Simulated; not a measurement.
Match the barriers

Saddle point of CH$_{5}$BFN, closed shell (CH₅BFN ([CH3][B]([NH2])[F]) → CH₄BN ([CH3][B][NH]) + HF; bonds formed: F2–H4; bonds broken: B1–F2, N3–H4), PBE0-D4/def2-TZVP structure:

```tsv
atom	x (Å)	y (Å)	z (Å)
B1	0.0376	-0.2915	-0.0264
F2	0.1951	-0.1229	1.8399
N3	0.2276	-1.5739	0.1114
H4	0.2935	-1.1113	1.4530
C5	-0.2112	1.1033	-0.6124
H6	0.2776	-2.3670	-0.4958
H7	0.6153	1.7754	-0.3716
H8	-1.1243	1.5374	-0.1996
H9	-0.3113	1.0503	-1.6986
```

Basis: def2-TZVPP, with def2-QZVPP for the basis limit; cores frozen in the correlated methods. Extrapolation: Hartree–Fock as exp(−7.88 √X), correlation as X^−2.97. Four methods, as single points on the PBE0-D4 structures, gave these electronic barriers from the start structure: 2.822, 3.068, 3.192, 3.745 eV.

**Question.** The methods were, in alphabetical order, CCSD(T), HF, r2SCAN-D4, SPW92. Which gave which? (A judgement: the text doesn't fix the answer.)

**Answer.** By the calculation: SPW92 2.822; r2SCAN-D4 3.068; CCSD(T) 3.192; HF 3.745 eV. For comparison, CCSD(T) at an estimated basis limit (MP2 extrapolated from triple and quadruple zeta, plus CCSD(T) − MP2 in triple zeta) gives 3.173 eV.

The T1 diagnostic stays at or below 0.015.

Labels in which every atom is bracketed show which atoms are joined, not bond orders.

For scale, one of the runs: CCSD(T)/def2-TZVPP, 194 basis functions, launched by `dft run in.yaml --threads 2 --pin off --events-out ev --progress --plain --max-ram 4352MiB`. Time: 69 s of wall clock on 2 CPU threads of an Arm Neoverse V1; the host was shared. Peak host memory: 2.4 GiB.
